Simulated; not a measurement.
A set of 12 reactions (ligand exchange), with CCSD(T)/CBS values in kJ/mol:

```csv
reaction,ΔE
`C=C[SiH2]N[SiH3]` + `N[SiH](Cl)Cl` → `C=C[SiH2]N[SiH](Cl)Cl` + `N[SiH3]`,0.2
`[SH][Al]([SH])[Br]` + HBr → `[SH][Al]([Br])[Br]` + H₂S,-49.2
`CN[BH][AlH2]` + CH₃SH → `C[S][AlH2]` + `BNC`,-149.4
`[AlH2][SiH]([SiH3])Cl` + `C=N` → `C=N[SiH]([SiH3])Cl` + `[AlH3]`,-40.1
`BC(=C)CC` + `O[SiH](S)Cl` → `BO[SiH](S)Cl` + `C=CCC`,-108.3
`[SiH3][O][Mg][Cl]` + H–F → `[F][Mg][O][SiH3]` + HCl,24.3
`O[SiH](O)N[SiH2]F` + `[OH][AlH2]` → `O[SiH](O)[O][AlH2]` + `N[SiH2]F`,-62.3
`N[SiH2]B[CH2][AlH2]` + `CB(N)F` → `CB(F)[NH][AlH2]` + `CB[SiH2]N`,-23.6
`[AlH2]/[N]=C\[SeH]` + `OPO` → `OP(O)[SeH]` + `C=[N][AlH2]`,-35.4
`[F][Ga]([SiH3])[Cl]` + `N=[C]1[CH2][GeH2]1` → `[SiH3]/N=[C]1/[CH2][GeH2]1` + `[F][GaH][Cl]`,-21.2
`BC(=C)CC` + `O[SiH2]S` → `BO[SiH2]S` + `C=CCC`,-111.2
`O[SiH](O)N[SiH2]F` + NH₃ → `N[SiH](O)O` + `N[SiH2]F`,9.4
```

Calculated with an electronic-structure code (gas phase, PBE0-D4/def2-TZVP geometries, no zero-point term in ΔE). CBS: MP2 limit from def2 TZ/QZ plus the TZ coupled-cluster correction, frozen cores. This one scheme is used for every species. Double bonds are as drawn, so ΔE can hold a change between cis and trans. Functionals use def2-TZVPP. B3LYP here is the variant with VWN-RPA as its local correlation; programs differ in this. For Br, Ga, Ge, Mg, Se outer-core shells are correlated without core-valence functions, which leaves a few kJ/mol of doubt a bond. Scalar relativity is left out up to krypton. Each species was taken in one conformer, which may not be the lowest. Close contacts that the SMILES don't draw, and that count in the energies: H···Al 1.86 Å in `N[SiH2]B[CH2][AlH2]`; Al···F 2.01 Å in `CB(F)[NH][AlH2]`.

**Question.** Give the mean, mean absolute and largest difference (level minus CCSD(T)/CBS, kJ/mol) for: r2SCAN-D4, ωB97M-V, PBE, r2SCAN, PBE0, B3LYP, HF/def2-TZVPP, MP2/def2-TZVPP, SCS-MP2/def2-TZVPP, CCSD/def2-TZVPP, CCSD(T)/def2-TZVPP, HF/def2-QZVPP, SCS-MP2/def2-QZVPP, MP2/CBS(def2). (Best estimate.)

**Answer.** The program gave:
```
             level   mean  mean absolute  largest
         r2SCAN-D4    0.8            2.0     12.4
           ωB97M-V   -0.9            2.1     -7.6
               PBE    6.2            8.3     24.0
            r2SCAN    0.7            2.1     11.5
              PBE0    4.4            5.4     15.8
             B3LYP   -2.1            5.0     -8.4
     HF/def2-TZVPP   -9.2           13.0    -42.4
    MP2/def2-TZVPP   -1.4            3.8    -11.3
SCS-MP2/def2-TZVPP   -2.7            4.5    -10.1
   CCSD/def2-TZVPP   -0.5            2.8      7.2
CCSD(T)/def2-TZVPP    0.8            1.8      7.5
     HF/def2-QZVPP  -10.1           13.4    -44.2
SCS-MP2/def2-QZVPP   -3.5            4.7    -10.8
     MP2/CBS(def2)   -2.2            3.7    -11.2
```

The largest T1 diagnostic in the set is 0.015, for `C=[N][AlH2]` (customary mark 0.02).

CCSD(T)/CBS is a level of theory with its own doubt, and the functionals carry their triple-zeta basis error, so these figures describe this set and don't rank the functionals.

Wall-clock times of runs on species here (2 to 14 atoms): PBE0-D4/def2-TZVPP single point (44 runs), 0.15 to 14 s each on 2 to 4 threads, plus one NVIDIA H100 GPU for 2 of the runs; B97M-V/def2-TZVPP single point (36 runs), 0.45 to 21 s each on 2 to 4 threads; wB97M-V/def2-TZVPP single point (44 runs), 0.55 to 24 s each on 2 to 4 threads, plus one NVIDIA H100 GPU for 2 of the runs; MP2/def2-QZVPP single point (33 runs), 4.6 to 40 s each on 2 to 4 threads, plus one NVIDIA H100 GPU for 2 of the runs; PBE0-D4/def2-TZVP relaxation (44 runs), 0.6 s to 3.1 min each on 2 to 4 threads, plus one NVIDIA H100 GPU for 2 of the runs; PBE0-D4/def2-TZVP vibrational analysis (36 runs), 1.2 s to 4.3 min each on 2 to 4 threads. They ran on various AMD EPYC, Arm Neoverse and Intel Xeon processors (where recorded). Some hosts and some GPUs were shared, and the program was a development build.
